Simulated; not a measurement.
Reactions of C2H7AlBF, SMILES `[CH3][AlH][B](C)F`.

Gas-phase electronic energies from the program, PBE0-D4/def2-TZVP geometries. CCSD(T)/CBS adds triple-zeta CCSD(T) − MP2 to the extrapolated MP2 energy (def2 sets, frozen cores). This one scheme is used for every species, atoms too. No spin–orbit coupling; open shells (•) take unrestricted orbitals. Spin–orbit coupling would lower the free atoms: a little for Al, B, C, F. Bonds to Ge, Se are less sure, by a few kJ/mol each and by 10 to 20 or more in all where they break to atoms, as the def2 sets lack core-valence functions. Scalar relativity is left out up to krypton. Each species was taken in one conformer, which may not be the lowest. Close contacts that the SMILES don't draw, and that count in the energies: Al···F 2.01 Å in `CB(F)[NH][AlH2]`; S···Al 2.50 Å in `[CH3][AlH][CH2]S`.

Task: Order these by ΔE at CCSD(T)/CBS, lowest first. (An estimate is asked.)
A. `[CH3][AlH][B](C)F` + `CCCl` → `CB(F)CCl` + `[CH3][AlH][CH3]`
B. `[CH3][AlH][B](C)F` → `C[B](F)[AlH2]` + `[CH2]` (triplet)
C. `[CH3][AlH][B](C)F` → Al• + B• + 2 C• + F• + 7 H•
D. `[CH3][AlH][B](C)F` + `C[SeH]` → `C[Se]B(C)F` + `[CH3][AlH2]`
E. `[CH3][AlH][B](C)F` + `O[SiH2][S][GeH3]` → `CB(F)[SiH2]O` + `[CH3][AlH][S][GeH3]`
F. `[CH3][AlH][B](C)F` + `[AlH2][NH]CS` → `CB(F)[NH][AlH2]` + `[CH3][AlH][CH2]S`
G. `[CH3][AlH][B](C)F` + `F[SiH2]N[SiH2]Cl` → `[CH3][AlH][NH][SiH2]Cl` + `CB(F)[SiH2]F`
H. `[CH3][AlH][B](C)F` + ethanol → `CCOB(C)F` + `[CH3][AlH2]`

Result: F (-258.7 kJ/mol), H (-195.2 kJ/mol), D (-115.7 kJ/mol), A (-81.6 kJ/mol), E (-67.9 kJ/mol), G (-48.0 kJ/mol), B (+478.4 kJ/mol), C (+4376.3 kJ/mol).

Largest T1 diagnostic: 0.018, for Al•.

Wall-clock times of runs on species here (3 to 14 atoms): PBE0-D4/def2-TZVP relaxation (20 runs), 2.4 s to 5.7 min each on 2 to 4 threads, plus one NVIDIA H100 GPU for one of the runs; PBE0-D4/def2-TZVP vibrational analysis (13 runs), 1.9 s to 5.4 min each on 2 to 4 threads. They ran on various AMD EPYC, Arm Neoverse and Intel Xeon processors (where recorded). Some hosts and some GPUs were shared with other jobs. The program was a development build.
